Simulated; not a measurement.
Results of a calculation; reference values are marked as such.
Species: the bohrium ion Bh2+. Configuration: [Hg] 5f14 6p5.5 6d4 7s1 7p0.5 (fractional occupations, a model configuration). Level of theory: Dirac Kohn-Sham, PBE, spin-unpolarised, spherical densities, point nucleus; open shells fill j = l - 1/2 first (a radial shooting solver on a logarithmic mesh with Libxc functionals).

Normalised radial functions P(r) = r R(r) (large component), r in bohr:

r            6p1/2    6p3/2
0.0007603   0.0263   0.0015
0.0008922   0.0295   0.0019
0.001047    0.0332   0.0026
0.001229    0.0375   0.0034
0.001442    0.0423   0.0046
0.001692    0.0480   0.0061
0.001986    0.0545   0.0080
0.00233     0.0619   0.0105
0.002735    0.0706   0.0138
0.003209    0.0806   0.0181
0.003766    0.0920   0.0235
0.004419    0.1050   0.0304
0.005186    0.1197   0.0391
0.006086    0.1360   0.0499
0.007142    0.1537   0.0630
0.008381    0.1725   0.0788
0.009835    0.1913   0.0971
0.01154     0.2090   0.1177
0.01354     0.2235   0.1400
0.01589     0.2321   0.1624
0.01865     0.2315   0.1826
0.02189     0.2176   0.1974
0.02569     0.1862   0.2023
0.03014     0.1341   0.1922
0.03537     0.0602   0.1621
0.04151    -0.0325   0.1086
0.04871    -0.1354   0.0316
0.05717    -0.2321  -0.0628
0.06709    -0.3002  -0.1605
0.07936    -0.3129  -0.2426
0.09313    -0.2481  -0.2733
0.1093     -0.1043  -0.2342
0.1282      0.0949  -0.1176
0.1505      0.2952   0.0574
0.1766      0.4222   0.2407
0.2073      0.4074   0.3614
0.2432      0.2236   0.3540
0.2854     -0.0868   0.1933
0.3349     -0.4118  -0.0805
0.3931     -0.6085  -0.3649
0.4613     -0.5673  -0.5325
0.5413     -0.2701  -0.4900
0.6352      0.1932  -0.2275
0.7454      0.6666   0.1743
0.8748      1.0040   0.5857
1.027       1.1287   0.8874
1.205       1.0492   1.0137
1.414       0.8351   0.9654
1.659       0.5762   0.7936
1.947       0.3449   0.5704
2.285       0.1779   0.3587
2.681       0.0779   0.1958
3.146       0.0284   0.0913
3.692       0.0084   0.0357
4.333       0.0019   0.0114
5.085       0.0003   0.0029
5.967       0.0000   0.0006
7.002       0.0000   0.0001
8.217       0.0000   0.0000
9.643       0.0000   0.0000
11.32       0.0000   0.0000

6p1/2: eigenvalue -85.901 eV, 4 radial nodes at r = 0.0394, 0.119, 0.274, 0.596 bohr, <r> = 1.14 bohr, 90 % of the charge inside 1.63 bohr. 6p3/2: eigenvalue -57.743 eV, 4 radial nodes at r = 0.0515, 0.143, 0.321, 0.698 bohr, <r> = 1.39 bohr, 90 % of the charge inside 1.99 bohr.

The calculation behind this needed 0.23 s of wall time on one thread (processor not recorded).
